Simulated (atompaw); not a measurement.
**Cd PAW (atompaw): all-electron and pseudo phase curves**

* Element: cadmium (Cd)
* Generator: atompaw 4.2.0.5
* Type: PAW
* Functional: LDA (PW92)
* Relativity: scalar-relativistic
* Frozen core: [Kr]
* Valence charge: 12
* Reference configuration: 4d10 5s1.75 5p0 (charge +0.25)
* Partial waves: 5s (bound): rc 2.55 bohr; 5s channel at 0.35 Ry: rc 1.70 bohr; 5p (bound, empty): rc 2.55 bohr; 5p channel at 2.95 Ry: rc 2.55 bohr; 4d (bound): rc 1.65 bohr; 4d channel at -0.15 Ry: rc 2.55 bohr
* Local potential: bessel scheme, radius 2.15 bohr
* Core correction: smooth core density matched at 2.15 bohr
* Augmentation charge: sinc compensation charge, radius 2.50 bohr; PAW radius 2.55 bohr; waves and projectors: custom polynom2 7 10 vanderbiltortho

The phase is arctan(r·u′/u) with u = r·R(r), unwrapped; energies in Ry, scanned from -3 to 5 Ry. A pole is an energy at which the radial function vanishes at the test radius. The pseudo phase is shifted by a multiple of π to meet the all-electron one at the reference energy, and phase errors are pseudo minus all-electron; the curves can meet again beyond the range given. Levels narrower than the energy grid can be missing from the lists of poles.

```json
{"channel": "s", "radius (bohr)": "2.56", "reference energy (Ry)": "-0.57", "poles, all-electron": "1.42", "poles, pseudo": "-1.10, 1.43", "unbroken range about the reference energy with phases within 0.05 rad": "-1.1 to 4.2", "phase error 1 Ry above the reference energy (rad)": "+0.000"}
{"channel": "p", "radius (bohr)": "2.56", "reference energy (Ry)": "-0.20", "poles, all-electron": "2.70", "poles, pseudo": "2.70", "unbroken range about the reference energy with phases within 0.05 rad": "the whole range", "phase error 1 Ry above the reference energy (rad)": "-0.001"}
{"channel": "d", "radius (bohr)": "2.56", "reference energy (Ry)": "-1.03", "poles, all-electron": "-0.85", "poles, pseudo": "-0.85", "unbroken range about the reference energy with phases within 0.05 rad": "below 1.7", "phase error 1 Ry above the reference energy (rad)": "-0.000"}
```

Note: ghost state, extra bound levels that the all-electron valence spectrum of the same l lacks: s at -15.1 eV. A true bound ghost makes a file unfit for plane-wave use.

Phases in the p channel:

| E (Ry) | all-electron | pseudo |
| --- | --- | --- |
| -3.00 | 1.321 | 1.319 |
| -2.76 | 1.308 | 1.306 |
| -2.52 | 1.292 | 1.290 |
| -2.28 | 1.274 | 1.272 |
| -2.04 | 1.252 | 1.251 |
| -1.80 | 1.226 | 1.225 |
| -1.56 | 1.193 | 1.192 |
| -1.32 | 1.150 | 1.149 |
| -1.08 | 1.093 | 1.093 |
| -0.84 | 1.013 | 1.013 |
| -0.60 | 0.894 | 0.894 |
| -0.36 | 0.705 | 0.705 |
| -0.12 | 0.389 | 0.389 |
| 0.12 | -0.088 | -0.088 |
| 0.36 | -0.584 | -0.585 |
| 0.60 | -0.927 | -0.928 |
| 0.84 | -1.134 | -1.135 |
| 1.08 | -1.263 | -1.264 |
| 1.32 | -1.350 | -1.351 |
| 1.56 | -1.412 | -1.412 |
| 1.80 | -1.459 | -1.459 |
| 2.04 | -1.496 | -1.496 |
| 2.28 | -1.527 | -1.527 |
| 2.52 | -1.553 | -1.553 |
| 2.76 | -1.576 | -1.576 |
| 3.00 | -1.597 | -1.597 |
| 3.24 | -1.617 | -1.617 |
| 3.48 | -1.636 | -1.636 |
| 3.72 | -1.655 | -1.656 |
| 3.96 | -1.675 | -1.676 |
| 4.20 | -1.695 | -1.697 |
| 4.44 | -1.717 | -1.720 |
| 4.68 | -1.742 | -1.747 |
| 4.92 | -1.770 | -1.780 |

Cost: the atompaw run behind this took 4.6 s on one thread (processor not recorded).
